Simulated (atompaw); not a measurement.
# Cutoff test, protactinium, PAW (atompaw)

| Property | Result |
| --- | --- |
| Element | Pa |
| Generator | atompaw 4.2.0.5 |
| Type | PAW |
| Functional | PBEsol |
| Relativity | scalar-relativistic |
| Frozen core | [Xe] 4f14 5d10 |
| Valence charge | 13 |
| Reference configuration | 5f2 6s2 6p6 6d2 7s1 7p0 |
| Partial waves | 6s (bound): rc 2.80 bohr; 7s (bound): rc 2.55 bohr; 6p (bound): rc 3.00 bohr; 7p (bound, empty): rc 2.95 bohr; 6d (bound): rc 3.00 bohr; 6d channel at 0.25 Ry: rc 3.00 bohr; 5f (bound): rc 3.00 bohr; 5f channel at 1.8 Ry: rc 3.00 bohr |
| Local potential | ultrasoft scheme with l = 4 at 1 Ry, radius 2.55 bohr |
| Core correction | smooth core density matched at 2.55 bohr |
| Augmentation charge | sinc compensation charge, radius 2.60 bohr; PAW radius 3.00 bohr; waves and projectors: custom polynom gramschmidtortho |

The pseudo-atom Hamiltonian at the reference potential is diagonalised in spherical Bessel functions j_l(qr) that vanish at 20 bohr, with q² up to the cutoff. All-electron valence levels (Ry): 6s -3.2993, 7s -0.2846, 6p -1.5911, 7p -0.0744, 6d -0.1421, 5f -0.1177.

Problem. How do the lowest levels (Ry) of each channel move with the cutoff, and are there ghosts?

Solution.

```csv
cutoff (Ry),s #1,s #2,s #3,s #4,p #1,p #2,d #1,f #1,f #2,Σ f·Δε (mRy)
8,-3.3003,-0.4810,-0.2825,0.0013,-1.5899,-0.0741,-0.1413,0.0416,0.0922,332.0
10,-3.4641,-3.2836,-0.2841,0.0005,-1.5903,-0.0742,-0.1419,-0.0953,0.0912,82.0
12,-5.2508,-3.2989,-0.2844,0.0004,-1.5906,-0.0742,-0.1420,-0.1151,0.0911,9.8
15,-6.0681,-3.2992,-0.2845,0.0003,-1.5911,-0.0743,-0.1420,-0.1165,0.0911,3.3
18,-6.4424,-3.2992,-0.2846,0.0003,-1.5911,-0.0743,-0.1421,-0.1169,0.0911,1.9
21,-6.4853,-3.2993,-0.2846,0.0003,-1.5911,-0.0743,-0.1421,-0.1174,0.0911,0.9
25,-6.4904,-3.2993,-0.2846,0.0003,-1.5911,-0.0743,-0.1421,-0.1176,0.0911,0.2
30,-6.4906,-3.2993,-0.2846,0.0003,-1.5911,-0.0743,-0.1421,-0.1176,0.0911,0.2
400,-6.4923,-3.2993,-0.2846,0.0003,-1.5912,-0.0743,-0.1421,-0.1177,0.0911,0.0
```

Result: ghost state, extra bound levels that the all-electron valence spectrum of the same l lacks: s at -88.3 eV (a true bound ghost makes a file unfit for plane-wave use); 10 mRy is reached at 12 Ry and 1 mRy at 21 Ry.

Timing: the atompaw run behind this took 10 s (wall time) on one thread (processor not recorded).
